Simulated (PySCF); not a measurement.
Match the calculated data to a structure.

All candidates are C4H14O2Si2.

| technique | computed result |
| --- | --- |
| NMR, other nuclei | isotropic shieldings of nuclei other than C and H, by class: 272 (1 O), 331 (1 O), 383 (1 Si), 434 (1 Si) ppm [GIAO PBE0/pcSseg-1] |
| Dipole | 1.84 D [PBE0/pcSseg-1] |
| 1H NMR | chemical shifts (computed TMS as zero) by class: 4.87 (1 H), 4.84 (1 H), 4.37 (1 H), 3.91 (3 H), 3.81 (3 H), 1.51 (1 H), 1.28 (3 H), 0.83 (1 H) ppm [GIAO PBE0/pcSseg-1] |
| Rotational structure | rotational constants A, B, C: 2.178, 0.735, 0.626 GHz [GFN2-xTB] |
| 13C NMR | chemical shifts (computed TMS as zero) by class: 65.8 (1 C), 50.0 (1 C), 26.2 (1 C), 21.5 (1 C) ppm [GIAO PBE0/pcSseg-1] |

The electronic properties come from PySCF, for the isolated species, density fitting. Levels stand in brackets. One conformer (not necessarily the lowest) at the GFN2-xTB geometry, without solvent, vibrations or thermal averaging. GFN2-xTB frequencies show an imaginary mode (26i cm⁻¹), so this geometry is no minimum at that level. NMR values are class means; diastereotopic atoms form classes of their own.

Task: Which candidate is it?
A. `CC[Si@@H](OC)O[SiH2]C`
B. `CO[SiH2]O[C@@H](C)C[SiH3]`
C. `COC[Si@@H](C)O[SiH2]C`
D. `CO[SiH2]OC[C@@H](C)[SiH3]`
E. `C[SiH2][C@](C)(CO)O[SiH3]`

Result: B. It is `CO[SiH2]O[C@@H](C)C[SiH3]`. Numbering: `[CH3:1][O:2][SiH2:3][O:4][C@@H:5]([CH3:6])[CH2:7][SiH3:8]`. Its formula, C4H14O2Si2, gives 0 degrees of unsaturation, so no ring and no π bond. 4 carbons fall into 4 classes; from least to most shielded: sp3 carbon bound to oxygen [C5] (65.8 ppm), methoxy carbon [C1] (50.0 ppm), methyl carbon [C6] (26.2 ppm), sp3 carbon bound to silicon [C7] (21.5 ppm). Hydrogen classes from least to most shielded: 1 H on an oxygen-bound silicon, Si3 (4.87 ppm), 1 H on an oxygen-bound silicon, Si3 (4.84 ppm), 1 H on an sp3 carbon bound to oxygen, C5 (4.37 ppm), 3 H on an SiH3 silicon, Si8 (3.91 ppm), 3 H on a methoxy carbon, C1 (3.81 ppm), 1 H on an sp3 carbon bound to silicon, C7 (1.51 ppm), 3 H on a methyl carbon, C6 (1.28 ppm, a mean of values up to 0.9 ppm apart in this geometry), 1 H on an sp3 carbon bound to silicon, C7 (0.83 ppm). The other shieldings belong to: 272 ppm, silyl ether oxygen [O4]; 331 ppm, silyl ether oxygen [O2]; 383 ppm, oxygen-bound silicon [Si3]; 434 ppm, SiH3 silicon [Si8]. The optimised geometry has point group C1 and is an asymmetric top.

The others, at the same levels:
- `C[SiH2][C@](C)(CO)O[SiH3]` fails: its computed 13C shifts are 76.5 (1 C), 73.9 (1 C), 24.8 (1 C), -10.2 (1 C) ppm, 1H shifts are 4.95 (3 H), 4.08 (1 H), 4.08 (1 H), 3.99 (1 H), 3.57 (1 H), 1.39 (3 H), 0.54 (1 H), 0.39 (3 H) ppm and rotational constant A is 1.816 GHz (against 2.178 GHz).
- `COC[Si@@H](C)O[SiH2]C` fails: its computed 13C shifts are 68.0 (1 C), 65.1 (1 C), -0.1 (1 C), -1.4 (1 C) ppm, 1H shifts are 5.16 (1 H), 5.10 (1 H), 5.06 (1 H), 3.56 (3 H), 3.22 (1 H), 2.98 (1 H), 0.34 (3 H), 0.26 (3 H) ppm and rotational constant A is 1.420 GHz (against 2.178 GHz).
- `CO[SiH2]OC[C@@H](C)[SiH3]` fails: its computed 13C shifts are 69.8 (1 C), 50.9 (1 C), 24.0 (1 C), 15.7 (1 C) ppm, 1H shifts are 4.88 (1 H), 4.64 (1 H), 4.45 (1 H), 3.87 (3 H), 3.77 (3 H), 3.31 (1 H), 1.79 (1 H), 1.07 (3 H) ppm and rotational constant A is 3.023 GHz (against 2.178 GHz).
- `CC[Si@@H](OC)O[SiH2]C` fails: its computed 13C shifts are 52.4 (1 C), 11.6 (1 C), 8.1 (1 C), 0.8 (1 C) ppm, 1H shifts are 5.32 (1 H), 5.30 (1 H), 4.87 (1 H), 3.89 (3 H), 1.13 (3 H), 0.51 (1 H), 0.43 (1 H), 0.41 (3 H) ppm and rotational constant A is 1.536 GHz (against 2.178 GHz).

Each candidate is one conformer, not necessarily the lowest. Dipoles, sizes and rotational constants follow the conformer. The torsions of the flexible species, by atom-mapped SMILES:
- `[CH3:1][O:2][SiH2:3][O:4][C@@H:5]([CH3:6])[CH2:7][SiH3:8]`: C1–O2–Si3–O4 177°, O2–Si3–O4–C5 175°, Si3–O4–C5–C6 145°, O4–C5–C7–Si8 -48°
- `[CH3:1][SiH2:2][C@:3]([CH3:4])([CH2:5][OH:6])[O:7][SiH3:8]`: C1–Si2–C3–C4 173°, Si2–C3–C5–O6 38°, Si2–C3–O7–Si8 -93°, H–O6–C5–C3 68°
- `[CH3:1][O:2][CH2:3][Si@@H:4]([CH3:5])[O:6][SiH2:7][CH3:8]`: C1–O2–C3–Si4 -174°, O2–C3–Si4–C5 -62°, C3–Si4–O6–Si7 -40°, Si4–O6–Si7–C8 -46°
- `[CH3:1][O:2][SiH2:3][O:4][CH2:5][C@@H:6]([CH3:7])[SiH3:8]`: C1–O2–Si3–O4 176°, O2–Si3–O4–C5 52°, Si3–O4–C5–C6 -168°, O4–C5–C6–C7 -160°
- `[CH3:1][CH2:2][Si@@H:3]([O:4][CH3:5])[O:6][SiH2:7][CH3:8]`: C1–C2–Si3–O4 -58°, C2–Si3–O4–C5 169°, C2–Si3–O6–Si7 -57°, Si3–O6–Si7–C8 -49°

Run times: 5 timed runs behind this (PBE0/pcSseg-1 NMR shielding; inputs of 22 atoms) took 41 s to 2.2 min of wall time each (median 81 s), on one thread of various Arm Neoverse and Intel Xeon processors. The hosts were shared with other jobs, which can slow a run.
